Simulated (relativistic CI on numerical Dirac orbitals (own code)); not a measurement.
# Forbidden transitions in Lr³⁴⁺

These numbers are calculated, not measured: Dirac-Coulomb-Breit CI, orbitals from a KLI potential per configuration, QED by a radiative potential, unscaled Slater integrals (own radial code, finite nucleus).

CI space (outside the closed core [Kr] 4d10 4f14): 5s2 5p6 5d, 5s2 5p6 5f, 5s2 5p5 5d2, 5s2 5p6 5g, 5s2 5p6 6s, 5s2 5p5 5d 5f, 5s 5p6 5d2, 5s2 5p6 6p, 5s2 5p5 5d 5g, 5s 5p6 5d 5f, 5s2 5p6 6d, 5s2 5p5 5d 6s, 5s 5p6 5d 5g, 5s2 5p6 6f, 5s2 5p5 5d 6p, 5s2 5p6 7s, 5s2 5p6 7p, 5s2 5p6 6g, 5s 5p6 5f 6s, 5p6 5d3, 5p5 5d4, 5p5 5d3 5f, 5p6 5d 5f2, 5p6 5f3, 5p5 5d2 5f2, 5p6 5f2 5g, 5p6 5f2 6s, 5p5 5d 5f3, 5s 5p6 5f2, 5s 5p5 5f3. Double excitations out of closed p, d and f shells are left out; levels of such configurations are missing from the list, as are those of other unlisted configurations, and high levels can miss mixing partners. These lack a partner that the ground configuration has and come out too high: 5s2 5p5 5d 5g, 5s2 5p5 5d 6s, 5s2 5p5 5d 6p, 5s2 5p6 6p, 5s2 5p6 6d.

```tsv
λ vac (nm)	Lower	Upper	Type	A (s⁻¹)	E lower (eV)	E upper (eV)
4.9608	5s2 5p5 5d2 4D°_5/2 [8]	5s2 5p5 5d 6s 4F°_9/2 [139]	E2	2.56e+07	155.910	405.837
5.0095	5s2 5p5 5d2 4G°_9/2 [9]	5s2 5p5 5d 6s 4F°_9/2 [139]	E2	4.48e+07	158.340	405.837
5.0143	5s2 5p5 5d2 2G°_7/2 [6]	5s2 5p5 5d 6s 2F°_7/2 [128]	E2	6.89e+07	137.611	384.874
5.0194	5s2 5p5 5d2 4F°_7/2 [10]	5s2 5p5 5d 6s 4F°_9/2 [139]	E2	4.47e+07	158.828	405.837
5.0291	5s2 5p6 5d 2D_3/2 [1]	5s2 5p6 6s 2S_1/2 [34]	E2	1.54e+08	0.000	246.535
5.0578	5s2 5p5 5d2 4P°_5/2 [12]	5s2 5p5 5d 6s 4F°_9/2 [139]	E2	1.47e+07	160.704	405.837
5.0766	5s2 5p5 5d2 2H°_11/2 [13]	5s2 5p5 5d 6s 4F°_9/2 [139]	E2	4.28e+07	161.610	405.837
5.5532	5s2 5p5 5d2 2H°_11/2 [13]	5s2 5p5 5d 6s 2F°_7/2 [128]	E2	8.14e+07	161.610	384.874
5.5580	5s2 5p5 5d2 4G°_11/2 [22]	5s2 5p5 5d 6s 4F°_9/2 [139]	E2	6.89e+07	182.765	405.837
5.5843	5s2 5p6 5d 2D_5/2 [2]	5s2 5p6 6s 2S_1/2 [34]	E2	1.67e+08	24.513	246.535
5.6234	5s2 5p5 5d2 2F°_7/2 [25]	5s2 5p5 5d 6s 4F°_9/2 [139]	E2	9.90e+06	185.358	405.837
5.6528	5s2 5p5 5d2 4F°_9/2 [26]	5s2 5p5 5d 6s 4F°_9/2 [139]	E2	1.25e+07	186.505	405.837
7.1349	5s2 5p5 5d2 4G°_11/2 [22]	5s2 5p5 5d 5f 4I_15/2 [86]	M2	1.92e+04	182.765	356.535
7.6537	5s2 5p6 5d 2D_5/2 [2]	5s2 5p5 5d2 4F°_9/2 [26]	M2	9.16e+03	24.513	186.505
8.2922	5s2 5p5 5d 5f 4I_15/2 [86]	5s2 5p5 5d 5f 2I_13/2 [213]	E2	1.93e+06	356.535	506.055
8.2922	5s2 5p5 5d 5f 4I_15/2 [86]	5s2 5p5 5d 5f 2I_13/2 [213]	M1	1.48e+07	356.535	506.055
8.4124	5s2 5p5 5d2 4G°_11/2 [22]	5s2 5p5 5d2 2G°_9/2 [50]	E2	1.81e+06	182.765	330.147
8.4124	5s2 5p5 5d2 4G°_11/2 [22]	5s2 5p5 5d2 2G°_9/2 [50]	M1	1.52e+07	182.765	330.147
8.5291	5s2 5p5 5d2 2D°_5/2 [24]	5s2 5p5 5d2 2G°_9/2 [50]	E2	6.90e+05	184.781	330.147
8.5619	5s2 5p5 5d2 2H°_11/2 [13]	5s2 5p5 5d2 2H°_9/2 [43]	E2	1.76e+06	161.610	306.418
8.5619	5s2 5p5 5d2 2H°_11/2 [13]	5s2 5p5 5d2 2H°_9/2 [43]	M1	1.48e+07	161.610	306.418
8.6036	5s2 5p5 5d2 2G°_7/2 [14]	5s2 5p5 5d2 2H°_9/2 [43]	E2	9.71e+05	162.310	306.418
8.6036	5s2 5p5 5d2 2G°_7/2 [14]	5s2 5p5 5d2 2H°_9/2 [43]	M1	1.02e+06	162.310	306.418
8.6315	5s2 5p5 5d2 4F°_9/2 [26]	5s2 5p5 5d2 2G°_9/2 [50]	E2	2.45e+06	186.505	330.147
8.6315	5s2 5p5 5d2 4F°_9/2 [26]	5s2 5p5 5d2 2G°_9/2 [50]	M1	7.34e+06	186.505	330.147
8.8100	5s2 5p5 5d2 2F°_7/2 [16]	5s2 5p5 5d2 2H°_9/2 [43]	E2	1.16e+06	165.687	306.418
8.8100	5s2 5p5 5d2 2F°_7/2 [16]	5s2 5p5 5d2 2H°_9/2 [43]	M1	1.35e+06	165.687	306.418
8.8269	5s2 5p5 5d 5f 4H_13/2 [101]	5s2 5p5 5d 5f 2I_13/2 [213]	E2	1.82e+06	365.594	506.055
8.8269	5s2 5p5 5d 5f 4H_13/2 [101]	5s2 5p5 5d 5f 2I_13/2 [213]	M1	6.50e+06	365.594	506.055
8.9431	5s2 5p5 5d2 2G°_9/2 [19]	5s2 5p5 5d2 2H°_9/2 [43]	E2	1.92e+06	167.781	306.418
8.9431	5s2 5p5 5d2 2G°_9/2 [19]	5s2 5p5 5d2 2H°_9/2 [43]	M1	6.72e+06	167.781	306.418
8.9990	5s2 5p5 5d2 4S°_3/2 [18]	5s2 5p5 5d2 4P°_1/2 [42]	M1	1.03e+07	167.026	304.801
9.1068	5s2 5p5 5d2 2F°_7/2 [28]	5s2 5p5 5d2 2G°_9/2 [50]	E2	1.21e+06	194.003	330.147
9.1068	5s2 5p5 5d2 2F°_7/2 [28]	5s2 5p5 5d2 2G°_9/2 [50]	M1	1.48e+06	194.003	330.147
9.3522	5s2 5p5 5d2 2F°_5/2 [20]	5s2 5p5 5d2 2H°_9/2 [43]	E2	8.01e+05	173.846	306.418
41.095	5s2 5p5 5d2 2G°_7/2 [6]	5s2 5p5 5d2 2G°_9/2 [19]	M1	6.47e+03	137.611	167.781
44.022	5s2 5p5 5d2 4G°_9/2 [9]	5s2 5p5 5d2 4F°_9/2 [26]	M1	2.67e+04	158.340	186.505
44.798	5s2 5p5 5d2 4F°_7/2 [10]	5s2 5p5 5d2 4F°_9/2 [26]	M1	6.02e+04	158.828	186.505
50.579	5s2 5p6 5d 2D_3/2 [1]	5s2 5p6 5d 2D_5/2 [2]	M1	8.28e+04	0.000	24.513
50.763	5s2 5p5 5d2 4G°_9/2 [9]	5s2 5p5 5d2 4G°_11/2 [22]	M1	9.83e+04	158.340	182.765
51.245	5s2 5p5 5d2 2G°_7/2 [14]	5s2 5p5 5d2 4F°_9/2 [26]	M1	5.87e+04	162.310	186.505
58.607	5s2 5p5 5d2 2H°_11/2 [13]	5s2 5p5 5d2 4G°_11/2 [22]	M1	3.39e+04	161.610	182.765
59.812	5s2 5p5 5d2 2G°_7/2 [6]	5s2 5p5 5d2 4G°_9/2 [9]	M1	8.75e+04	137.611	158.340
66.219	5s2 5p5 5d2 2G°_9/2 [19]	5s2 5p5 5d2 4F°_9/2 [26]	M1	1.77e+04	167.781	186.505
76.629	5s2 5p5 5d 5f 4I_13/2 [66]	5s2 5p5 5d 5f 4I_15/2 [86]	M1	4.42e+04	340.356	356.535
```

Terms are leading LS components. Brackets give the number of a level in order of energy, since labels repeat. The list gives strong lines, with weight on those to low levels, among the lowest 400 of 7543 levels, so that lines to higher ones, which can be the strongest, are missing. Levels whose partners in the same complex of configurations lie outside the list can be far off, and so can their lines. Rates are taken at the computed energies, electric ones in the length gauge.

At this charge energies of transitions that change n are usually good to better than 1 %, and those within a shell (Δn = 0) to a few per cent.

LS names give the leading component of a level, which can be under half, so a name can repeat, a term be missing and a line seem to break the LS rules.

Run time: the calculation behind this took 12 s of wall time on one thread of Arm Neoverse V2. The host was shared with other jobs, which can slow a run.
